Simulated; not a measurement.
System: H₂SiO, charge 0, singlet. This is hydroxysilylene, HSiOH, in its cis form, not silanone; like other simple silylenes it has a singlet ground state (SMILES O[SiH]).
B3LYP-D3(BJ)/def2-TZVP minimum from the program:
```
O
H 1 0.9627
Si 1 1.6589 2 119.68
H 3 1.5455 1 97.97 2 0.00
```
Charge 0, spin multiplicity 1.

Total energies in cc-pV(Q+d)Z, 12 correlated electrons, 6 frozen orbitals. UHF or UKS for unpaired electrons; spin-orbit terms are left out. Cores are frozen in correlated methods. No relativity. The restricted determinant of H2OSi (O[SiH], singlet) is unstable towards broken spin symmetry in at least one set run.

```tsv
method	program	energy (Eh)	minus CCSDT(Q) (mEh)
HF	unnamed code	-365.00546	407.73
MP2	unnamed code	-365.38099	32.20
CCSD	unnamed code	-365.39686	16.33
CCSD(T)	unnamed code	-365.41196	1.23
CCSDT(Q)	unnamed code	-365.41319	0.00
```

Rough core times of the program's runs on a shared machine: CCSD(T) 30 s, CCSDT(Q) 60 min.
